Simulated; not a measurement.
Relaxation path of H6S2Si2 (intended: SMILES [SiH3][SiH](S)S) (every atom displaced at random, sigma 0.45 A). Level of theory: PBE0/def2-TZVP, restricted.

SMILES: S[SiH](S)[SiH3]
```xyz
10

Si    -0.3131    -0.7080     0.4847
Si    -0.4181     0.7442     0.8832
S      2.1605    -0.5674    -0.3161
S      0.2379     2.2870     0.0850
H     -0.9921    -2.0147     1.1023
H     -0.4134    -1.0811    -1.5228
H     -2.6752    -0.1216     0.6459
H      0.9343    -0.1506     1.6375
H      1.9663    -0.0417    -1.6620
H     -0.4872     1.6538    -1.3377
```
Charge 0, spin multiplicity 1.

Energy above the end point at the optimiser's evaluations (trial steps that it rejected included):

```
evaluation | kcal/mol
        1 | ############################## 463.34
        2 | ################# 260.64
        3 | ########### 175.59
        4 | ######## 126.03
        5 | ###### 91.31
        6 | #### 61.24
        7 | ### 38.98
        8 | # 20.55
        9 | # 9.19
       10 |  3.34
       11 |  1.24
       12 |  1.11
       13 |  0.12
       14 |  0.04
       15 |  0.01
       16 |  0.00
       17 |  0.00
       18 |  0.00
       19 |  0.00
```

Distances along the way (Å):

```tsv
evaluation	Si1–H7	Si2–S3	Si1–S3	Si2–H7
1	2.44	3.13	2.60	2.43
4	2.61	3.29	2.42	2.25
8	2.90	3.41	2.16	1.52
11	3.18	3.59	2.14	1.49
15	3.22	3.63	2.14	1.49
19	3.22	3.63	2.14	1.49
```

Outcome: it rearranges, SMILES S[SiH2][SiH2]S; minimum (C1). Another start of this set ends 1.06 kcal/mol lower at this level (the intended structure, SMILES [SiH3][SiH](S)S; Cs).
